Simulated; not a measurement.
Program: an electronic-structure code.

Input file:

```yaml
accuracy: low
crystal:
  lattice:
    - [6.479224, 0.0, 0.0]
    - [0.0, 6.479224, 0.0]
    - [0.0, 0.0, 6.479224]
  atoms:
    - { symbol: F, position: [0.25833148, 0.59498454, 0.81810338] }
    - { symbol: H, position: [0.39474803, 0.55688618, 0.74657611] }
    - { symbol: F, position: [0.60107365, 0.47579086, 0.72970881] }
    - { symbol: H, position: [0.70199825, 0.55829137, 0.79433471] }
    - { symbol: F, position: [0.83035871, 0.71712158, -0.09614864] }
    - { symbol: H, position: [0.72102394, 0.77899889, -0.01584416] }
    - { symbol: F, position: [0.47840275, 0.18349873, 0.40354253] }
    - { symbol: H, position: [0.43700926, 0.19102754, 0.25521557] }
    - { symbol: F, position: [0.41216583, 0.2272967, 1.02820118] }
    - { symbol: H, position: [0.27891441, 0.18628368, 0.97406978] }
    - { symbol: F, position: [0.49472395, 0.82590134, 1.02429475] }
    - { symbol: H, position: [0.38821603, 0.73278508, 0.94986523] }
    - { symbol: F, position: [0.06042486, 0.18685199, 0.85688985] }
    - { symbol: H, position: [0.10228955, 0.11315996, 0.72147609] }
    - { symbol: F, position: [0.69353915, 0.90739282, 0.5408919] }
    - { symbol: H, position: [0.59060411, 1.00923972, 0.49210758] }
    - { symbol: F, position: [0.94033746, 0.0231985, 0.16987414] }
    - { symbol: H, position: [0.96630118, 0.07211697, 0.02778383] }
    - { symbol: F, position: [1.10052151, 0.95521712, 0.60208064] }
    - { symbol: H, position: [0.95070222, 0.94260686, 0.58759757] }
basis:
  ecutwfc: 420.0
kpoints:
  mp_grid: { grid: [1, 1, 1] }
hamiltonian:
  xc: pbe
  dispersion: d3bj
scf:
  occupations: { method: fermi_dirac, width: 0.02 }
  lower_state_search: "off"
  max_iter: 98
md:
  timestep: 0.5
  n_steps: 25
  ensemble: nvt_langevin
  temperature: 400.0
  initial_velocities: maxwell_boltzmann
  seed: 17020
  friction: 0.005
  masses: [{ species: F, mass: 0.0 }]
```

Command:

```bash
$ dft run input.yaml --threads 1 --pin off --max-ram 3072MiB --backend cpu --events-out ev --progress --plain --runs-dir out
```

**Question.** What happens when this is run?

**Answer.** The input was rejected before any iteration.

```
Error: invalid value for `md.masses[].mass`: must be finite and > 0; got 0 u
```

The PBE-D3(BJ) dynamics run behind this (20 atoms in its input) lasted 0.03 s of wall time on one thread of Arm Neoverse V1. The host was shared, and the program was a development build.
